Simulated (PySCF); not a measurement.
## Diatomic cations of Zn with the halogens

r²SCAN with double-zeta basis sets in PySCF, for the lowest determinant that a PBE0 search found; no spin–orbit coupling. De refers to high-spin ground-configuration atoms (the charge goes to the atom of lower measured ionisation energy or higher electron affinity, which is not always the lowest computed limit). A positive dipole points towards Zn; it is taken about the centre of mass and depends on that origin.

```csv
M,basis,charged atom,state (unpaired electrons),Re (Å),ωe (cm⁻¹),De (eV),μ (D)
F,x2c-SVPall,Zn+,singlet (closed shell),1.718,712,2.88,5.58
Cl,x2c-SVPall,Zn+,singlet (closed shell),2.060,459,2.64,5.15
Br,pcseg-1,Zn+,singlet (closed shell),2.191,347,2.51,6.83
I,def2-SVP,Zn+,singlet (closed shell),2.372,279,2.35,7.15
At,def2-SVP,At+,singlet (closed shell),2.462,246,n/a,7.62
```

The shortest bond is that of ZnF⁺ (1.718 Å), the longest that of ZnAt⁺ (2.462 Å).

The rows differ in basis set, which adds steps of its own.

Relativity is treated differently too: F spin-free X2C; Cl spin-free X2C; Br no relativity; I scalar-relativistic core potentials; At scalar-relativistic core potentials.

De is n/a where a free atom or ion gave no sound limit at this level.

Down a group bonds as a rule get longer and wavenumbers fall, partly through the reduced mass; this series shows no clear exception.

These are scalar-relativistic numbers at best; spin–orbit coupling would shift them, the dissociation energy most. For an ion De counts to the pair picked by the measured ionisation energies or electron affinities, which need not be the lowest pair at this level.
